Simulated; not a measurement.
Someone proposes this structure and relaxes it. C2H9NSi (intended: SMILES C[SiH2]CN), all coordinates scaled by 1.20.

```xyz
13

C      1.5068     1.1653    -1.0366
Si     0.5104    -0.8320    -0.8383
C     -0.7442    -0.8857     1.0240
N     -2.0442     0.2788     0.9071
H      2.2450     1.4017     0.0457
H      2.2872     1.1649    -2.1149
H      0.5823     2.1149    -1.1603
H      1.7463    -2.0870    -0.7395
H     -0.5103    -1.1250    -2.2472
H      0.0218    -0.6222     2.0842
H     -1.2522    -2.1116     1.1499
H     -1.5534     1.4277     1.0281
H     -2.7956     0.1102     1.8978
```
Charge 0, spin multiplicity 1.

Q: What does the optimisation end at, by PBE0/def2-TZVP, restricted?

A: After 12 energy evaluations the energy has fallen by 186.9 kcal/mol and the intended bonds are there. Against the start, the stretched bonds have shortened, among them C1–H5 (1.33 → 1.09 Å), C1–H6 (1.33 → 1.09 Å), C1–H7 (1.33 → 1.09 Å), Si2–C3 (2.25 → 1.89 Å), Si2–H8 (1.76 → 1.49 Å), Si2–H9 (1.76 → 1.49 Å), C3–H10 (1.33 → 1.10 Å), C3–H11 (1.33 → 1.10 Å). The end point (C1): minimum.

Final geometry:
```xyz
13

C      1.2199     0.9963    -0.8851
Si     0.4501    -0.6995    -0.6736
C     -0.6508    -0.7701     0.8568
N     -1.6560     0.2884     0.8264
H      1.8195     1.2715    -0.0136
H      1.8738     1.0149    -1.7602
H      0.4524     1.7605    -1.0318
H      1.5257    -1.7225    -0.5221
H     -0.3475    -1.0404    -1.8834
H     -0.0221    -0.7820     1.7625
H     -1.1620    -1.7386     0.8304
H     -1.2205     1.2004     0.8750
H     -2.2827     0.2212     1.6188
```

Bonds are judged by distance (1.2 times the sum of covalent radii, 1.32 for bridging hydrogen, 1.5 where pieces are held stiffly; atoms across a flat four-ring of two O, N, S or halogen bridges, and doubly bridged s-block atoms, are not joined).

The first relaxation and Hessian took around 10 core-minutes (rough).
